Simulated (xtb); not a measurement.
xtb was given this input:
```
$ xtb mol.xyz --gfn 2 --opt --json

# file mol.xyz
6

N     -1.06041297     0.10947175     0.05509165
C      0.33044991     0.21431256    -0.03592373
O      1.04290934    -0.57887859    -0.06753697
H     -1.47460916    -0.69319711     0.20068031
H     -1.70025621     0.99589793     0.10372652
H      0.61240994     1.32692628    -0.17541271
```

Problem. What does this run give for the HOMO-LUMO gap, dipole moment, total energy at the end of the optimisation?

Solution. 
```
Item                                                 Value
-------------------------------------------  -------------
HOMO-LUMO gap                                      5.15 eV
dipole moment                                       4.31 D
total energy at the end of the optimisation  -10.644270 Ha
```
